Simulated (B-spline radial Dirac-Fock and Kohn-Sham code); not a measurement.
# Relativistic shifts of the levels of Lr⁴³⁺

System: the Lr⁴³⁺ ion in the configuration [Kr] 4d10 4f14.

Both columns are ΔSCF binding energies of the configuration average from a radial B-spline solver: non-relativistic Hartree-Fock with a point nucleus, and Dirac-Fock with a finite nucleus and the Coulomb interaction alone, averaged over the two j levels with weights 2j+1.

```csv
shell,Hartree-Fock (eV),Dirac-Fock (eV),shift (eV),shift (%)
1s,129294.3,155732.5,+26438.10,+20.45
2s,24390.5,31895.5,+7505.04,+30.77
2p,23710.3,26359.8,+2649.47,+11.17
3s,7558.8,9562.2,+2003.43,+26.50
3p,7220.3,8020.4,+800.06,+11.08
3d,6597.0,6604.3,+7.33,+0.11
4s,3100.5,3711.3,+610.79,+19.70
4p,2936.2,3187.9,+251.67,+8.57
4d,2632.5,2653.3,+20.75,+0.79
4f,2211.6,2179.4,-32.21,-1.46
```

Relativity binds 1s, 2s, 2p, 3s, 3p, 3d, 4s, 4p, 4d more strongly, among those listed most of all 2s in relative terms, and 4f more weakly, because the contracted s and p shells screen the nucleus better.

Values without a named source are computed, but for edge energies of neutral atoms, which are taken from tables.
